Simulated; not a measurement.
Reactions of H$_{3}$NZn (`[NH2][ZnH]`).

Isolated molecules relaxed with PBE0-D4/def2-TZVP; ΔE leaves out vibrations. CBS: MP2 limit from def2 TZ/QZ plus the TZ coupled-cluster correction, frozen cores. This one scheme is used for every species. Double bonds are as drawn, so ΔE can hold a change between cis and trans. DFT in def2-TZVPP. B3LYP here is the variant with VWN-RPA as its local correlation; programs differ in this. For Br, Ge outer-core shells are correlated without core-valence functions, which leaves a few kJ/mol of doubt a bond. Scalar relativity is left out up to krypton. Each species was taken in one conformer, which may not be the lowest.

```json
{"reaction": "`[NH2][ZnH]` + `COB(F)Br` → `[ZnH][Br]` + `COB(N)F`", "CCSD(T)/CBS(def2) (kcal/mol)": "?"}
{"reaction": "`[NH2][ZnH]` + `B/C=C(/O)OC` → `C[O][Zn][NH2]` + `B/C=C/O`", "CCSD(T)/CBS(def2) (kcal/mol)": "-19.1"}
{"reaction": "`[NH2][ZnH]` + `B[SiH2][SiH](C)F` → `[BH2][Zn][NH2]` + `C[SiH](F)[SiH3]`", "CCSD(T)/CBS(def2) (kcal/mol)": "0.8"}
{"reaction": "`[NH2][ZnH]` + `CC[NH][GeH3]` → `C[CH2][Zn][NH2]` + `[NH2][GeH3]`", "CCSD(T)/CBS(def2) (kcal/mol)": "?"}
{"reaction": "`[NH2][ZnH]` + `C[CH2][Al]([OH])[F]` → `[OH][Al]([F])[ZnH]` + `CCN`", "CCSD(T)/CBS(def2) (kcal/mol)": "12.4"}
{"reaction": "`[NH2][ZnH]` + `C[SiH](F)[GeH3]` → `C[SiH](F)[ZnH]` + `[NH2][GeH3]`", "CCSD(T)/CBS(def2) (kcal/mol)": "8.0"}
{"reaction": "`[NH2][ZnH]` + `O[SiH3]` → `[SiH3][O][ZnH]` + NH₃", "CCSD(T)/CBS(def2) (kcal/mol)": "-14.2"}
{"reaction": "`[NH2][ZnH]` + CH₃SH → `C[S][ZnH]` + NH₃", "CCSD(T)/CBS(def2) (kcal/mol)": "?"}
{"reaction": "`[NH2][ZnH]` + `C/C(F)=C/CF` → `C/C(F)=[CH]\\[ZnH]` + `NCF`", "CCSD(T)/CBS(def2) (kcal/mol)": "6.4"}
{"reaction": "`[NH2][ZnH]` + `N[SiH2]C(F)[SiH3]` → `F[CH]([SiH3])[ZnH]` + `N[SiH2]N`", "CCSD(T)/CBS(def2) (kcal/mol)": "-6.0"}
```

**Question.** Fill in the missing values. (Best estimate.)

**Answer.** The program gave: `[NH2][ZnH]` + `COB(F)Br` → `[ZnH][Br]` + `COB(N)F`: -40.2 kcal/mol; `[NH2][ZnH]` + `CC[NH][GeH3]` → `C[CH2][Zn][NH2]` + `[NH2][GeH3]`: -10.0 kcal/mol; `[NH2][ZnH]` + CH₃SH → `C[S][ZnH]` + NH₃: -16.1 kcal/mol.

Largest T1 diagnostic: 0.016, for `C[O][Zn][NH2]`.

Wall-clock times of runs on species here (3 to 13 atoms): PBE0-D4/def2-TZVPP single point (29 runs), 0.35 to 4.8 s each on 2 to 4 threads; PBE0-D4/def2-TZVP relaxation (29 runs), 2.4 s to 1.9 min each on 2 to 4 threads, plus one NVIDIA H100 GPU for 2 of the runs; CCSD(T)/def2-TZVPP single point (18 runs), 1.4 s to 5.3 min each on 2 to 4 threads, plus one NVIDIA H100 GPU for 4 of the runs; PBE0-D4/def2-TZVP vibrational analysis (22 runs), 7.5 s to 3 min each on 2 to 4 threads, plus one NVIDIA H100 GPU for one of the runs. They ran on various AMD EPYC, Arm Neoverse and Intel Xeon processors (where recorded). Some hosts and some GPUs were shared with other jobs. The program was a development build.
